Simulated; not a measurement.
The gradient vanishes at this geometry of CH3NSi (point group Cs).

```xyz
6

N      0.1628    -0.0803     0.2019
Si     1.6633    -0.3855     0.8834
C     -1.0444     0.0847    -0.1278
H      2.4051     0.0568    -0.3892
H     -1.5617     1.0426     0.0402
H     -1.6252    -0.7183    -0.6086
```
Charge 0, spin multiplicity 1.

**Question.** Minimum or saddle, according to PBE/def2-TZVP, restricted?

**Answer.** Minimum. Vibrational wavenumbers (cm⁻¹): 230, 292, 673, 709, 789, 962, 1121, 1448, 1714, 1949, 2953, 3022. Another start of this set ends 16.0 kcal/mol lower at this level (N#C[SiH3]; C3v).
